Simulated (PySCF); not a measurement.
Isomers of C8H6O2. The calculation used PBE0-D3(BJ)/def2-SVP geometry optimisation, gas phase in PySCF 2.14.0. One conformer each; no zero-point energy, no entropy. No frequencies were run at this level. Point groups hold within 0.08 Å.

Problem. Rank from lowest to highest electronic energy at this level (kJ/mol).
A. `[cH:1]1[cH:2][o:3][c:4](-[c:5]2[cH:6][cH:7][o:8][cH:9]2)[cH:10]1` with O3–C4–C5–C6 180°
B. `[O:1]=[CH:2][c:3]1[cH:4][cH:5][c:6]([CH:7]=[O:8])[cH:9][cH:10]1` with O1–C2–C3–C4 0°, C5–C6–C7–O8 180°

Solution. B (0.0), A (70.9).

As drawn, the lower has a C=O bond, which the higher lacks.

```csv
SMILES,E (Eh),E rel (kJ/mol),dipole (D),point group,"A, B, C (MHz)"
O=Cc1ccc(C=O)cc1,-458.05477,0.0,0.00,C2h,"4848, 702.9, 613.9"
c1coc(-c2ccoc2)c1,-458.02778,70.9,0.88,Cs,"4694, 845.0, 716.1"
```

Problem. How do the relative energies change in single points at CAM-B3LYP/def2-SVPD (no added dispersion term) on the same geometries?

Solution. 
```csv
SMILES,PBE0-D3(BJ)/def2-SVP (kJ/mol),CAM-B3LYP/def2-SVPD (kJ/mol),shift
O=Cc1ccc(C=O)cc1,0.0,0.0,0.0
c1coc(-c2ccoc2)c1,70.9,82.6,+11.7
```

Each column counts from its own lowest isomer. The order is unchanged; the largest shift is 11.7 kJ/mol.

Problem. As an exercise, what shares would exp(−E/RT) give at 2000 K from these electronic energies alone (no entropy, no degeneracies)?

Solution. RT = 16.629 kJ/mol: O=Cc1ccc(C=O)cc1 98.6 %, c1coc(-c2ccoc2)c1 1.4 %.

Wall-clock times with 16 atoms in the input: PBE0-D3(BJ)/def2-SVP geometry optimisation (2 runs), 74 s to 2 min each; TDDFT CAM-B3LYP/def2-SVPD (2 runs), 2.4 to 2.5 min each. They ran on one thread (processor not recorded). Each time covers all that its run computed.
